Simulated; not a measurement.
Basis sets compared for AlCl2(NCS) (AlCSNCl₂). The state is a singlet with charge 0. Geometry PBE-D4/def2-SVP. The program on 2 threads of AMD EPYC 7R13 on a shared host; times are rough, and most runs start from earlier orbitals.

Cartesian coordinates in Å:
```
Al -1.182 0.161 -0.207
Cl -2.573 -0.449 1.228
Cl -1.804 1.046 -1.995
N 0.549 -0.075 0.096
C 1.734 -0.237 0.304
S 3.276 -0.447 0.574
```

Binding counts from free atoms (Al doublet, Cl doublet, N quartet, C triplet, S triplet) in the same basis, without a counterpoise term.

| level | functions | energy (Eh) | HOMO (eV) | LUMO (eV) | binding per atom (eV) | wall time |
| --- | --- | --- | --- | --- | --- | --- |
| PBE-D4/def2-SVP | 100 | -1652.7320 | -6.53 | -2.44 | 4.44 | 1.1 s |
| PBE0-D4/def2-SVP | 100 | -1652.8581 | -7.73 | -1.74 | 4.26 | 1.6 s |

Problem. Estimate the rows for PBE-D4/def2-TZVP, PBE0-D4/def2-TZVP.

Solution. 
| level | functions | energy (Eh) | HOMO (eV) | LUMO (eV) | binding per atom (eV) | wall time |
| --- | --- | --- | --- | --- | --- | --- |
| PBE-D4/def2-TZVP | 210 | -1653.3809 | -6.65 | -2.60 | 4.40 | 2.3 s |
| PBE0-D4/def2-TZVP | 210 | -1653.5012 | -7.79 | -1.85 | 4.24 | 4.7 s |
